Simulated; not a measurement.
A search over several starts for the lowest SCF solution of C₂H₉GaN, that is [Ga(NMe2)H3]- with one electron fewer at the given spin, in a small basis.

```yaml
crystal:
  periodic: [false, false, false]
  atoms:
    - {symbol: Ga, position_ang: [-0.006566, -0.015559, -1.778698]}
    - {symbol: N, position_ang: [0.203722, 0.372319, 0.146288]}
    - {symbol: C, position_ang: [1.073265, -0.502632, 0.879144]}
    - {symbol: C, position_ang: [-1.004080, 0.632290, 0.875941]}
    - {symbol: H, position_ang: [1.367674, -0.064865, 1.872419]}
    - {symbol: H, position_ang: [2.006306, -0.695684, 0.310205]}
    - {symbol: H, position_ang: [0.619137, -1.513495, 1.117139]}
    - {symbol: H, position_ang: [-1.669135, 1.312778, 0.304772]}
    - {symbol: H, position_ang: [-1.610100, -0.295698, 1.113037]}
    - {symbol: H, position_ang: [-0.797202, 1.117391, 1.869292]}
    - {symbol: H, position_ang: [1.494366, -0.113068, -2.382867]}
    - {symbol: H, position_ang: [-0.879914, 1.205542, -2.389887]}
    - {symbol: H, position_ang: [-0.797464, -1.439320, -1.936784]}
basis:
  gaussian: {orbitals: def2-SVP}
magnetization: {spin_polarized: true, initial_magnetization: 1}
hamiltonian: {xc: pbe0, dispersion: d4}
output: {orbitals: {seedname: orbitals}}
```

```sh
$ dft run in.yaml --threads 2 --pin off --events-out ev --progress --plain --max-ram 4352MiB
```

Output, abridged:

```
Functional definition: PBE0
1226 factors; integrals over basis functions are off by at most 1.4e-3 eV
mean field evaluation 1: about -56060.4596 eV, gradient 3.3e1 eV
mean field evaluation 2: about -56054.9532 eV, gradient 4.7e1 eV
mean field evaluation 4: about -56065.5601 eV, gradient 4.6e0 eV
mean field evaluation 8: about -56065.8588 eV, gradient 3.3e-1 eV
mean field evaluation 16: about -56065.8601 eV, gradient 6.2e-4 eV
mean field -56065.86012705 eV, -2060.3823568640 hartree, gradient 6.8e-5 eV, S^2 0.757398; 0 other end points of the search recorded, 0 dependent functions left out
reference -56065.86016012 eV, -2060.3823580794 hartree; 30, 29 occupied and 89, 90 virtual orbitals, 1226 factors
Total energy: -56066.07910533 eV, -2060.3904041675 hartree
```

It took 4.8 s on 2 threads of Arm Neoverse V2 on a shared host.
